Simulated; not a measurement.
All-electron atom: Ra2+ in [Xe] 4f14 5d9 6s2 6p6 7s1 (not the ground configuration).

All-electron calculation, Dirac Kohn-Sham, XLYP, spin-unpolarised, spherical densities, finite nucleus; open shells fill j = l - 1/2 first; Fermi nuclear charge, rms radius 5.7211 fm. Program: a radial shooting solver on a logarithmic mesh with Libxc functionals.

Energy parts (eV):
| part | energy |
|---|---|
| total | -681319.74 |
| kinetic | 815310.43 |
| electron-nucleus | -1739686.34 |
| Hartree | 255112.12 |
| exchange-correlation | -12055.95 |

Orbitals (lengths in bohr, moments of r in powers of bohr; r(max) is where P^2 peaks):
| orbital | occ. | eigenvalue (eV) | r(max) | <r> | <r^2> |
|---|---|---|---|---|---|
| 1s1/2 | 2 | -103939.6 | 0.008784 | 0.01457 | 0.0002964 |
| 2s1/2 | 2 | -19104.37 | 0.05190 | 0.06046 | 0.004398 |
| 2p1/2 | 2 | -18410.03 | 0.03743 | 0.04920 | 0.003055 |
| 2p3/2 | 4 | -15334.02 | 0.04585 | 0.05889 | 0.004226 |
| 3s1/2 | 2 | -4756.329 | 0.1462 | 0.1572 | 0.02844 |
| 3p1/2 | 2 | -4437.941 | 0.1356 | 0.1480 | 0.02565 |
| 3p3/2 | 4 | -3737.759 | 0.1525 | 0.1655 | 0.03184 |
| 3d3/2 | 4 | -3219.929 | 0.1177 | 0.1431 | 0.02404 |
| 3d5/2 | 6 | -3074.699 | 0.1222 | 0.1484 | 0.02570 |
| 4s1/2 | 2 | -1184.599 | 0.3265 | 0.3437 | 0.1335 |
| 4p1/2 | 2 | -1042.595 | 0.3228 | 0.3429 | 0.1339 |
| 4p3/2 | 4 | -864.2887 | 0.3561 | 0.3785 | 0.1628 |
| 4d3/2 | 4 | -634.3036 | 0.3449 | 0.3778 | 0.1646 |
| 4d5/2 | 6 | -601.1727 | 0.3547 | 0.3887 | 0.1741 |
| 4f5/2 | 6 | -300.0906 | 0.3058 | 0.3848 | 0.1746 |
| 4f7/2 | 8 | -291.8481 | 0.3101 | 0.3904 | 0.1796 |
| 5s1/2 | 2 | -264.4054 | 0.6890 | 0.7304 | 0.5965 |
| 5p1/2 | 2 | -211.3084 | 0.7128 | 0.7650 | 0.6573 |
| 5p3/2 | 4 | -171.7175 | 0.7847 | 0.8446 | 0.8008 |
| 5d3/2 | 4 | -94.0240 | 0.8629 | 0.9664 | 1.062 |
| 5d5/2 | 5 | -88.2893 | 0.8874 | 0.9957 | 1.127 |
| 6s1/2 | 2 | -52.8619 | 1.492 | 1.625 | 2.947 |
| 6p1/2 | 2 | -37.9432 | 1.639 | 1.822 | 3.724 |
| 6p3/2 | 4 | -31.3936 | 1.826 | 2.039 | 4.661 |
| 7s1/2 | 1 | -14.5112 | 3.458 | 3.762 | 15.73 |

The highest occupied level is 7s1/2 at -14.511 eV. Summed over all electrons, <r^2> = 69.20 bohr^2, which gives a Langevin (diamagnetic) susceptibility term of -54.8 x 10^-6 cm^3/mol. The density falls to 0.001 e/bohr^3 at r = 4.57 bohr.

Time and hardware: the calculation behind this needed 0.19 s of wall time on one thread (processor not recorded).
